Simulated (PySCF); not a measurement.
An unknown is described by computed data only.

Formula: C2H10AsGaO.

* UV, first state: lowest singlet excitation: 5.57 eV (223 nm, f = 0.013) [TDDFT PBE0/def2-SVPD]
* Triplet: lowest triplet excitation (Tamm–Dancoff): 5.23 eV [TDA PBE0/def2-SVPD]
* NMR, other nuclei: isotropic shieldings of nuclei other than C and H, by class: 265 (1 O), 1486 (1 Ga), 1780 (1 As) ppm [GIAO CAM-B3LYP/pcSseg-1]
* Rotational structure: rotational constants A, B, C: 2.303, 1.085, 0.836 GHz [PBE0-D3(BJ)/def2-SVP]
* Couplings: largest of the computed one-bond spin–spin couplings (means over like bonds): 13C–1H +144.5 (×2), 13C–1H +130.9 (×3), 13C–13C +37.1, 17O–13C +21.7 Hz [B3LYP/pcJ-1 (pcSseg-1 on As, pcSseg-1 on Ga), spin–dipole term left out]
* XPS: C1s 290.4, C1s 291.6, O1s 536.3 eV [ΔSCF SCAN, pcX-2 on the ionised atom, pcseg-1 elsewhere, spin-free X2C]
* Dipole: 2.89 D [PBE0/def2-SVPD]
* 13C NMR: chemical shifts (computed TMS as zero) by class: 64.9 (1 C), 22.3 (1 C) ppm [GIAO CAM-B3LYP/pcSseg-1]
* UV, strongest line: among the 10 lowest singlet transitions: S3 at 5.88 eV (211 nm, f = 0.108) [TDDFT PBE0/def2-SVPD]
* Polarisability: 96.7 au [PBE0/def2-SVPD]

Gas-phase values; electronic properties from PySCF, density fitting. Levels stand in brackets. Geometry: PBE0-D3(BJ)/def2-SVP, one conformer, isolated molecule. Relativistic effects, spin–orbit coupling among them, are left out (core-ionisation runs apart) although an element past zinc is present. NMR classes are plain means over equivalent atoms (diastereotopic ones count apart unless rotation or inversion swaps them), as if these changed places fast.

Task: Propose a structure and show how it fits.

Result: Numbering: `[CH3:1][CH2:2][O:3][GaH2-:4][AsH3+:5]`. 2 carbons fall into 2 classes; from least to most shielded: sp3 carbon bound to oxygen [C2] (64.9 ppm), methyl carbon [C1] (22.3 ppm). The other shieldings belong to: 265 ppm, oxygen bonded to C and Ga [O3]; 1486 ppm, gallium bonded to As, O and 2 H [Ga4]; 1780 ppm, arsenic bonded to Ga and 3 H [As5]. The couplings run between: +144.5 Hz, sp3 carbon bound to oxygen [C2] and its hydrogen (with 1 like pair); +130.9 Hz, methyl carbon [C1] and its hydrogen (with 2 like pairs); +37.1 Hz, methyl carbon [C1] and sp3 carbon bound to oxygen [C2]; +21.7 Hz, oxygen bonded to C and Ga [O3] and sp3 carbon bound to oxygen [C2]. The core levels belong to: C1s 290.4 eV, methyl carbon [C1]; C1s 291.6 eV, sp3 carbon bound to oxygen [C2]; O1s 536.3 eV, oxygen bonded to C and Ga [O3]. No core level of As or Ga was computed. S1 is mainly HOMO→LUMO (weight 0.81); the largest Löwdin shares of the orbital it empties are 0.53 on the oxygen bonded to C and Ga, 0.14 on the sp3 carbon bound to oxygen, 0.09 on the arsenic bonded to Ga and 3 H and 0.07 on a methylene hydrogen, of the orbital it fills 0.26 on the arsenic bonded to Ga and 3 H, 0.24 on the gallium bonded to As, O and 2 H, 0.12 on a hydrogen on arsenic and 0.09 on a hydrogen on arsenic. The optimised geometry has point group C1 and is an asymmetric top. Structure: `CC[O][GaH2-][AsH3+]`. The assignments are read from this structure; whether some other isomer fits the data as well wasn't checked.

Shape of the structure used: `[CH3:1][CH2:2][O:3][GaH2-:4][AsH3+:5]`: C1–C2–O3–Ga4 16°, C2–O3–Ga4–As5 -99°.

Time and hardware: 5 timed runs behind this (inputs of 15 atoms) took 28 s to 2.5 min of wall time each (median 60 s), on one thread (processor not recorded). For example: CAM-B3LYP/pcSseg-1 NMR shielding, 28 s; PBE0-D3(BJ)/def2-SVP geometry optimisation, 2.4 min; TDDFT PBE0/def2-SVPD, 2.5 min. This isn't a like-for-like benchmark.
